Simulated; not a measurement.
Bk34+, 63 electrons, occupied as [Kr] 4d10 4f14 5s2 5p1. Calculated with a radial shooting solver on a logarithmic mesh with Libxc functionals: non-relativistic Kohn-Sham, PBE, spin-polarised, spherical densities, point nucleus; open shells are filled with parallel spins first (spin-orbit coupling, left out, can overturn this in heavy ions); relativity is left out, which matters for an element this heavy.

Radial electron density D(r) = 4 pi r^2 rho(r):

| r (bohr) | D(r) (e/bohr) | spin D(r) |
|---|---|---|
| 0.00169 | 17.07 | 0.00000195 |
| 0.001921 | 21.09 | 0.0000239 |
| 0.0022 | 26.22 | 0.0000681 |
| 0.002501 | 31.96 | 0.000143 |
| 0.002842 | 38.65 | 0.000270 |
| 0.003256 | 46.82 | 0.000499 |
| 0.003701 | 55.51 | 0.000855 |
| 0.00424 | 65.68 | 0.00147 |
| 0.004819 | 75.91 | 0.00241 |
| 0.005477 | 86.45 | 0.00386 |
| 0.006275 | 97.48 | 0.00626 |
| 0.007132 | 107.1 | 0.00971 |
| 0.008171 | 115.8 | 0.0152 |
| 0.009287 | 121.8 | 0.0228 |
| 0.01056 | 125.3 | 0.0336 |
| 0.01209 | 126.1 | 0.0495 |
| 0.01374 | 124.4 | 0.0697 |
| 0.01575 | 121.0 | 0.0972 |
| 0.0179 | 118.0 | 0.129 |
| 0.0205 | 117.1 | 0.166 |
| 0.0233 | 120.3 | 0.202 |
| 0.02649 | 128.5 | 0.232 |
| 0.03035 | 142.2 | 0.249 |
| 0.03449 | 157.5 | 0.241 |
| 0.03951 | 172.1 | 0.201 |
| 0.04491 | 180.3 | 0.137 |
| 0.05104 | 180.5 | 0.0613 |
| 0.05848 | 172.7 | 0.00293 |
| 0.06646 | 162.4 | 0.00632 |
| 0.07614 | 155.2 | 0.0989 |
| 0.08654 | 156.9 | 0.255 |
| 0.09915 | 166.5 | 0.419 |
| 0.1127 | 175.9 | 0.473 |
| 0.1281 | 176.2 | 0.368 |
| 0.1467 | 162.1 | 0.137 |
| 0.1668 | 140.5 | -0.0152 |
| 0.1911 | 121.8 | 0.0982 |
| 0.2172 | 117.4 | 0.471 |
| 0.2468 | 123.9 | 0.849 |
| 0.2828 | 129.4 | 0.882 |
| 0.3214 | 121.3 | 0.488 |
| 0.3682 | 96.53 | 0.0330 |
| 0.4185 | 66.71 | 0.134 |
| 0.4756 | 40.99 | 0.916 |
| 0.5449 | 23.34 | 1.98 |
| 0.6193 | 14.15 | 2.49 |
| 0.7096 | 8.266 | 2.16 |
| 0.8064 | 4.388 | 1.37 |
| 0.9239 | 1.750 | 0.606 |
| 1.05 | 0.5460 | 0.202 |
| 1.193 | 0.1213 | 0.0477 |
| 1.367 | 0.01610 | 0.00673 |
| 1.554 | 0.001546 | 0.000686 |

D(r) has 4 maxima, at r = 0.0117, 0.0479, 0.121, 0.283 bohr, and minima at 0.0199, 0.0793, 0.212 bohr, inside which lie 1.91, 11.42, 31.48 electrons.

Timing: the run behind this took 0.21 s of wall time on one thread (processor not recorded).
